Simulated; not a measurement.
Consider the ligand exchange at a Zn–O bond: `C[O][Zn][OH]` + H₂S → `[OH][Zn][SH]` + CH₃OH.

Program: an electronic-structure code. Geometries: PBE0-D4/def2-TZVP. ΔE: electronic, gas phase. CCSD(T)/CBS is the MP2 limit (def2-TZVPP, def2-QZVPP) plus CCSD(T) − MP2 in def2-TZVPP, frozen cores. This one scheme is used for every species. DFT in def2-TZVPP. B3LYP here is the variant with VWN-RPA as its local correlation; programs differ in this. HSE06 is defined as in plane-wave codes. Scalar relativity is left out up to krypton. One conformer a species, not always the lowest.

Problem. Is it downhill or uphill in electronic energy at CCSD(T)/CBS, and by how much? (Best estimate.)

Solution. The calculation gave: Downhill: ΔE = -16.9 kcal/mol.

Problem. What do these levels give: r2SCAN-D4, B3LYP-D4, ωB97M-V, PBE, PBE0, r2SCANh, HSE06, LC-ωPBE, RPA@PBE/def2-TZVPP, MP2/def2-SVP, CCSD/def2-SVP, MP2/def2-TZVPP? (Estimate.)

Solution. Computed: r2SCAN-D4 -16.6, B3LYP-D4 -15.9, ωB97M-V -17.1, PBE -16.8, PBE0 -18.4, r2SCANh -17.3, HSE06 -18.4, LC-ωPBE -16.6, RPA@PBE/def2-TZVPP -13.4, MP2/def2-SVP -12.6, CCSD/def2-SVP -12.4, MP2/def2-TZVPP -15.7 kcal/mol.

Largest T1 diagnostic among the species: 0.017.

In def2-TZVPP, CCSD(T) changes the Hartree–Fock value by +2.7 kcal/mol (the triples alone add +0.2 kcal/mol) and MP2 by +2.5 kcal/mol. At CCSD(T), def2-SVP lies +4.6 kcal/mol from the extrapolated value and def2-TZVPP +1.5 kcal/mol.

Wall-clock times of runs on species here (3 to 6 atoms): CCSD(T)/def2-SVP single point (2 runs), 0.15 to 0.55 s each; CCSD(T)/def2-QZVPP single point (2 runs), 8 to 87 s each. They ran on 2 threads (processor not recorded). The program was a development build.
